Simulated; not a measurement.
Results of a calculation; reference values are marked as such.
All-electron atom: the astatine ion At50+ in [Ar] 3d10 4s2 4p5 (the NIST ground configuration).

Level of theory: Dirac Kohn-Sham, BLYP, spin-unpolarised, spherical densities, finite nucleus; open shells fill j = l - 1/2 first; Fermi nuclear charge, rms radius 5.5391 fm (a radial shooting solver on a logarithmic mesh with Libxc functionals).

Energy parts (eV):
part                       energy
total                  -574045.00
kinetic                 685485.29
electron-nucleus      -1361158.46
Hartree                 110103.96
exchange-correlation     -8475.79

Orbitals (lengths in bohr, moments of r in powers of bohr; r(max) is where P^2 peaks):
| orbital | occ. | eigenvalue (eV) | <r> | <1/r> | r(max) |
|---|---|---|---|---|---|
| 1s1/2 | 2 | -98330.87 | 0.01529 | 107.1 | 0.009301 |
| 2s1/2 | 2 | -19969.95 | 0.06352 | 26.70 | 0.05454 |
| 2p1/2 | 2 | -19321.85 | 0.05190 | 26.66 | 0.03962 |
| 2p3/2 | 4 | -16716.57 | 0.06116 | 20.83 | 0.04767 |
| 3s1/2 | 2 | -6757.689 | 0.1630 | 9.932 | 0.1525 |
| 3p1/2 | 2 | -6470.253 | 0.1535 | 9.842 | 0.1416 |
| 3p3/2 | 4 | -5862.250 | 0.1694 | 8.317 | 0.1573 |
| 3d3/2 | 4 | -5404.129 | 0.1464 | 8.200 | 0.1215 |
| 3d5/2 | 6 | -5274.654 | 0.1511 | 7.870 | 0.1257 |
| 4s1/2 | 2 | -3207.599 | 0.3267 | 4.765 | 0.3232 |
| 4p1/2 | 2 | -3081.259 | 0.3218 | 4.692 | 0.3175 |
| 4p3/2 | 3 | -2879.177 | 0.3448 | 4.168 | 0.3422 |
| 4d3/2 | 0 | -2683.196 | 0.3309 | 4.053 | 0.3240 |
| 4d5/2 | 0 | -2640.136 | 0.3372 | 3.939 | 0.3307 |
| 5s1/2 | 0 | -1871.675 | 0.5572 | 2.742 | 0.5742 |

The highest occupied level is 4p3/2 at -2879.2 eV. The density falls to 0.001 e/bohr^3 at r = 0.87 bohr. For comparison, the ionisation energy in NIST's Atomic Spectra Database is 2905 eV (theoretical). In exact Kohn-Sham theory the highest level is minus the ionisation energy, but local and semilocal functionals leave it too shallow, through self-interaction and a potential that decays too fast; potentials with the right tail come closer.

Beside tabulated values, note that spin-unpolarised runs miss the spin-polarisation part of the exchange energy of open shells.

Cost: the calculation behind this took 0.1 s of wall time on one thread (processor not recorded).
